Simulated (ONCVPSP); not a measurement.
## Cd: ONCV pseudisation with PBE, scalar-relativistic reference atom.

* Element: cadmium
* Generator: ONCVPSP 4.0.1
* Type: optimised norm-conserving Vanderbilt (ONCV)
* Functional: PBE
* Relativity: scalar-relativistic
* Frozen core: [Kr]
* Valence charge: 12
* Reference configuration: 4d10 (charge +2)
* Partial waves: s scattering state at 0.18 Ha: rc 1.15 bohr, ncon 4, nbas 9, qcut 5.5 1/bohr, 3 projectors, debl 1.6 Ha; p scattering state at 0.2 Ha: rc 1.30 bohr, ncon 4, nbas 7, qcut 6 1/bohr, 2 projectors, debl 1.6 Ha; 4d: rc 1.05 bohr, ncon 5, nbas 8, qcut 8 1/bohr, 2 projectors, debl 3.6 Ha
* Local potential: polynomial inside 1.00 bohr (lpopt 3, dvloc0 1 Ha)
* Core correction: Teter function, fcfact 2.75, rcfact 1.5

Question: Is a potential produced?

Answer: No. ONCVPSP 4.0.1 stopped with "ERROR pspot: first pseudo wave function has node, program will stop": the optimised pseudo-wave of the first projector has a node, so the radial equation cannot be inverted for a potential. It happened in the s channel.

Timing: the ONCVPSP run behind this lasted 0.39 s of wall time on one thread (processor not recorded).
